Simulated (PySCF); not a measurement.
C5H5F3.
Bonds: F1–C2, C2–F3, C2–C4 (double), C4–F5, C4–C6, C6–C7, C7–C8, C6–C8. Hydrogens: H9 on C6; H10, H11 on C7; H12, H13 on C8.

The same species was optimised twice, with GFN2-xTB and with PBE0-D3(BJ)/def2-SVP (PySCF), and the same property calculations (PySCF, gas phase) were run on both structures.

| coordinate | GFN2-xTB | PBE0-D3(BJ)/def2-SVP | change |
| --- | --- | --- | --- |
| F1–C2 (Å) | 1.332 | 1.315 | -0.017 |
| C2–F3 (Å) | 1.326 | 1.310 | -0.016 |
| C4–F5 (Å) | 1.348 | 1.338 | -0.010 |
| C7–C8 (Å) | 1.490 | 1.495 | +0.005 |
| C2=C4 (Å) | 1.329 | 1.333 | +0.004 |
| C6–C7 (Å) | 1.509 | 1.506 | -0.003 |
| C6–C8 (Å) | 1.509 | 1.507 | -0.002 |
| C4–C6 (Å) | 1.470 | 1.468 | -0.002 |
| F3–C2–C4 (°) | 126.3 | 124.9 | -1.4 |
| F1–C2–F3 (°) | 110.8 | 112.2 | +1.4 |
| C2–C4–C6 (°) | 125.3 | 125.8 | +0.5 |
| C4–C6–C7 (°) | 119.0 | 119.5 | +0.5 |
| F5–C4–C6 (°) | 116.4 | 116.0 | -0.4 |
| C4–C6–C8 (°) | 119.0 | 119.3 | +0.3 |
| C7–C6–C8 (°) | 59.2 | 59.5 | +0.3 |
| C6–C8–C7 (°) | 60.4 | 60.2 | -0.2 |
| C2–C4–C6–C7 (°) | 146 | 148 | +2 |

Rotational constants: A = 3997, B = 1330, C = 1082 MHz (GFN2-xTB) against A = 4032, B = 1336, C = 1089 MHz (PBE0-D3(BJ)/def2-SVP).

On the GFN2-xTB structure: lowest singlet, TDDFT (eV) 6.32 [CAM-B3LYP/def2-SVPD]; lowest triplet, Tamm–Dancoff (eV) 4.37 [CAM-B3LYP/def2-SVPD]; isotropic polarisability (au) 61.1 [CAM-B3LYP/def2-SVPD]; HOMO (eV) -8.37 [CAM-B3LYP/def2-SVPD]; LUMO (eV) 1.14 [CAM-B3LYP/def2-SVPD]; dipole (D) 2.37 [CAM-B3LYP/def2-SVPD]; HOMO (eV) -6.89 [PBE0/pcSseg-1]; LUMO (eV) 0.68 [PBE0/pcSseg-1]; dipole (D) 2.16 [PBE0/pcSseg-1]; GIAO shielding of F1 (ppm) 306.5 [PBE0/pcSseg-1]; GIAO shielding of C2 (ppm) 19.1 [PBE0/pcSseg-1]; GIAO shielding of F3 (ppm) 276.9 [PBE0/pcSseg-1]; GIAO shielding of C4 (ppm) 48.4 [PBE0/pcSseg-1]; GIAO shielding of F5 (ppm) 379.1 [PBE0/pcSseg-1]; GIAO shielding of C6 (ppm) 176.5 [PBE0/pcSseg-1]; GIAO shielding of C7/C8 (mean) (ppm) 180.8 [PBE0/pcSseg-1].

Problem. What do these properties become on the PBE0-D3(BJ)/def2-SVP structure?

Solution. 
```
                                    property                level  on GFN2-xTB  on PBE0-D3(BJ)/def2-SVP  change
                  lowest singlet, TDDFT (eV)  CAM-B3LYP/def2-SVPD         6.32                     6.28   -0.04
           lowest triplet, Tamm–Dancoff (eV)  CAM-B3LYP/def2-SVPD         4.37                     4.33   -0.04
               isotropic polarisability (au)  CAM-B3LYP/def2-SVPD         61.1                     61.4    +0.3
                                   HOMO (eV)  CAM-B3LYP/def2-SVPD        -8.37                    -8.25   +0.12
                                   LUMO (eV)  CAM-B3LYP/def2-SVPD         1.14                     1.15   +0.01
                                  dipole (D)  CAM-B3LYP/def2-SVPD         2.37                     2.21   -0.16
energy, GFN2-xTB geometry as zero (kcal/mol)  CAM-B3LYP/def2-SVPD          0.0                     -0.4    -0.4
                                   HOMO (eV)        PBE0/pcSseg-1        -6.89                    -6.77   +0.12
                                   LUMO (eV)        PBE0/pcSseg-1         0.68                     0.75   +0.07
                                  dipole (D)        PBE0/pcSseg-1         2.16                     2.00   -0.16
energy, GFN2-xTB geometry as zero (kcal/mol)        PBE0/pcSseg-1          0.0                     -0.3    -0.3
                  GIAO shielding of F1 (ppm)        PBE0/pcSseg-1        306.5                    311.6    +5.1
                  GIAO shielding of C2 (ppm)        PBE0/pcSseg-1         19.1                     21.9    +2.8
                  GIAO shielding of F3 (ppm)        PBE0/pcSseg-1        276.9                    282.8    +5.9
                  GIAO shielding of C4 (ppm)        PBE0/pcSseg-1         48.4                     50.1    +1.7
                  GIAO shielding of F5 (ppm)        PBE0/pcSseg-1        379.1                    381.8    +2.7
                  GIAO shielding of C6 (ppm)        PBE0/pcSseg-1        176.5                    175.7    -0.8
        GIAO shielding of C7/C8 (mean) (ppm)        PBE0/pcSseg-1        180.8                    179.1    -1.7
```

The heavy atoms differ by 0.019 Å rms after alignment. Among bonds between heavy atoms F1–C2 and C2–F3 change most and about equally (-0.017 to -0.016 Å). Changes are differences of the printed values. Neither structure is proved a minimum here.

The values belong to the conformer `[F:1][C:2]([F:3])=[C:4]([F:5])[CH:6]1[CH2:7][CH2:8]1`: C2–C4–C6–C7 148°.

Wall times with 13 atoms in the input: PBE0/pcSseg-1 NMR shielding (2 runs), 13 to 21 s each; PBE0-D3(BJ)/def2-SVP geometry optimisation, 60 s; TDDFT CAM-B3LYP/def2-SVPD (2 runs), 39 to 95 s each. They ran on one thread (processor not recorded). This isn't a like-for-like benchmark.
